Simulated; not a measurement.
Molecular dynamics of Hf$_{4}$H$_{2}$CS$_{8}$

input.yaml

```yaml
accuracy: low
crystal:
  lattice:
    - [7.3, 0.0, 0.0]
    - [-3.65, 6.321985, 0.0]
    - [0.0, 0.0, 14.9]
  atoms:
    - { symbol: Hf, position: [-0.05715512, -0.01404784, 0.17563773] }
    - { symbol: S, position: [0.30408113, 0.17952982, 0.24816045] }
    - { symbol: S, position: [0.10605654, 0.311552, 0.05442801] }
    - { symbol: Hf, position: [-0.04100147, 0.49327654, 0.14197463] }
    - { symbol: S, position: [0.28215551, 0.66289839, 0.2460419] }
    - { symbol: S, position: [0.11049901, 0.84009251, 0.05964059] }
    - { symbol: Hf, position: [0.44834353, -0.00330206, 0.14894441] }
    - { symbol: S, position: [0.77605984, 0.18078654, 0.2479016] }
    - { symbol: S, position: [0.62003745, 0.33949353, 0.0521685] }
    - { symbol: Hf, position: [0.4352105, 0.49322098, 0.14194191] }
    - { symbol: S, position: [0.75868621, 0.61690062, 0.25074543] }
    - { symbol: S, position: [0.63026865, 0.83982992, 0.05963141] }
    - { symbol: C, position: [0.87197916, 0.85176999, 0.31757416] }
    - { symbol: H, position: [0.99784285, 0.85808541, 0.35956732] }
    - { symbol: H, position: [0.74711081, 0.85535825, 0.35671586] }
basis:
  ecutwfc: 420.0
kpoints:
  mp_grid: { grid: [2, 2, 1] }
hamiltonian:
  xc: pbe
  dispersion: d3bj
scf:
  occupations: { method: fermi_dirac, width: 0.02 }
  lower_state_search: "off"
md:
  timestep: 0.5
  n_steps: 240
  ensemble: nvt_langevin
  temperature: 700.0
  initial_velocities: maxwell_boltzmann
  seed: 325395
  friction: 0.02
```

Launched with:

```bash
$ dft run input.yaml --threads 2 --pin off --max-ram 5120MiB --backend cpu --events-out ev --progress --plain --runs-dir out
```

It starts from a relaxed structure.

Output, in part (step lines):

```
md step     0: t =     0.00 fs  T =   653.3 K  F+E_penalty+E_count = -70404.88142638 eV  E_kin = 1.266748 eV  (9 SCF iters)
[... lines left out ...]
```

The steps, from the saved trajectory:

```csv
time (fs),T (K),potential energy less start (eV)
0,653,0.000
4,497,0.127
8,497,0.250
12,454,0.265
16,448,0.336
20,481,0.436
24,436,0.502
28,485,0.645
32,354,0.808
36,380,0.868
40,341,1.010
44,232,1.100
48,393,0.933
52,410,1.010
56,375,1.068
60,561,0.817
64,665,0.825
68,490,0.876
72,565,0.805
76,668,0.789
80,675,0.820
84,768,0.905
88,714,1.102
92,560,1.285
96,485,1.363
100,620,1.313
104,611,1.312
108,529,1.586
112,540,1.459
116,685,1.153
120,689,1.242
```

The run went to its last step. The mean temperature of the second half is 12 % below the set value. A run of 0.12 ps of so small a system gives no equilibrium averages. Limits of this set-up: slab without dipole correction, open-shell adsorbate without spin, a typed lattice constant that wasn't relaxed here, low accuracy level.

Mean squared displacements from the first frame to the last, about the centre of mass: Hf 0.02 Å², S 0.03 Å², C 0.12 Å², H 0.31 Å².

Last frame:

```xyz
15
Lattice="7.3000 0.0000 0.0000 -3.6500 6.3220 0.0000 0.0000 0.0000 14.9000" Properties=species:S:1:pos:R:3
Hf -0.354 0.017 2.563
S 1.450 1.050 3.704
S -0.493 1.923 0.901
Hf -2.301 3.085 2.145
S -0.740 4.150 3.820
S -2.413 5.226 0.868
Hf 3.094 -0.046 2.285
S 4.903 1.080 3.583
S 3.087 2.080 0.792
Hf 1.291 3.124 2.017
S 3.149 4.123 3.734
S 1.501 5.315 0.928
C 3.329 5.671 4.724
H 4.138 5.601 5.456
H 2.523 6.104 5.310
```

The run took 24 min on 2 threads of Arm Neoverse V1, with other jobs on the host, peak memory 1.2 GiB.
